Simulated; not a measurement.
All-electron atom: Ts I in [Rn] 5f14 6d10 7s1.5 7p5.5 (fractional occupations, a model configuration).

Method: Dirac Kohn-Sham, BLYP, spin-unpolarised, spherical densities, finite nucleus; open shells are shared between the two j in proportion to 2j + 1; Fermi nuclear charge, rms radius 6.13 fm (estimated from 0.836 A^(1/3) + 0.57 fm); computed with a radial shooting solver on a logarithmic mesh with Libxc functionals.

Energy parts (hartree):
part                        energy
total                  -53528.3392
kinetic                 80801.9110
electron-nucleus      -152269.3923
Hartree                 18712.1640
exchange-correlation     -773.0219

Orbitals (lengths in bohr, moments of r in powers of bohr; <r^-3> diverges for s and p1/2; r(90%) holds 90 % of the orbital's charge):
| orbital | occ. | eigenvalue (hartree) | <r^-3> | <r^2> | r(90%) | <1/r> |
|---|---|---|---|---|---|---|
| 1s1/2 | 2 | -7945.794 | - | 0.0001198 | 0.0173 | 209.5 |
| 2s1/2 | 2 | -1651.700 | - | 0.001683 | 0.0600 | 57.21 |
| 2p1/2 | 2 | -1618.403 | - | 0.001050 | 0.0499 | 58.87 |
| 2p3/2 | 4 | -1102.839 | 88100 | 0.002197 | 0.0692 | 30.32 |
| 3s1/2 | 2 | -447.5663 | - | 0.01127 | 0.147 | 19.72 |
| 3p1/2 | 2 | -429.4482 | - | 0.009705 | 0.139 | 20.01 |
| 3p3/2 | 4 | -303.8047 | 24490 | 0.01569 | 0.174 | 12.43 |
| 3d3/2 | 4 | -273.6338 | 4452 | 0.01141 | 0.154 | 12.33 |
| 3d5/2 | 6 | -253.5003 | 2837 | 0.01290 | 0.162 | 11.33 |
| 4s1/2 | 2 | -131.0822 | - | 0.05069 | 0.304 | 8.309 |
| 4p1/2 | 2 | -121.7789 | - | 0.04864 | 0.300 | 8.305 |
| 4p3/2 | 4 | -85.44474 | 7336 | 0.07236 | 0.364 | 5.746 |
| 4d3/2 | 4 | -70.61228 | 1316 | 0.06810 | 0.359 | 5.579 |
| 4d5/2 | 6 | -65.06124 | 805.3 | 0.07464 | 0.375 | 5.217 |
| 4f5/2 | 6 | -45.66844 | 222.3 | 0.06290 | 0.355 | 5.011 |
| 4f7/2 | 8 | -44.01147 | 199.3 | 0.06573 | 0.362 | 4.877 |
| 5s1/2 | 2 | -35.85032 | - | 0.1929 | 0.584 | 3.843 |
| 5p1/2 | 2 | -31.52524 | - | 0.1976 | 0.594 | 3.764 |
| 5p3/2 | 4 | -20.77200 | 2168 | 0.2887 | 0.717 | 2.774 |
| 5d3/2 | 4 | -14.38085 | 357.1 | 0.3190 | 0.763 | 2.577 |
| 5d5/2 | 6 | -12.91329 | 213.8 | 0.3493 | 0.798 | 2.428 |
| 6s1/2 | 2 | -7.49048 | - | 0.7574 | 1.16 | 1.750 |
| 6p1/2 | 2 | -5.81243 | - | 0.8397 | 1.22 | 1.650 |
| 5f5/2 | 6 | -5.26181 | 46.53 | 0.4437 | 0.924 | 2.092 |
| 5f7/2 | 8 | -4.92557 | 41.06 | 0.4646 | 0.945 | 2.037 |
| 6p3/2 | 4 | -3.29792 | 478.7 | 1.303 | 1.53 | 1.230 |
| 6d3/2 | 4 | -1.27767 | 58.05 | 1.933 | 1.90 | 1.001 |
| 6d5/2 | 6 | -1.04676 | 32.97 | 2.200 | 2.03 | 0.9325 |
| 7s1/2 | 1.5 | -0.89740 | - | 3.944 | 2.68 | 0.7018 |
| 7p1/2 | 1.83333 | -0.47356 | - | 5.433 | 3.20 | 0.5956 |
| 7p3/2 | 3.66667 | -0.18202 | 44.88 | 11.15 | 4.67 | 0.4053 |

The highest occupied level is 7p3/2 at -4.953 eV. The electron density at the nucleus is 5.552e+07 e/bohr^3. Summed over all electrons, <r^2> = 100.1 bohr^2, which gives a Langevin (diamagnetic) susceptibility term of -79.3 x 10^-6 cm^3/mol.

The run behind this took 0.28 s of wall time on one thread (processor not recorded).
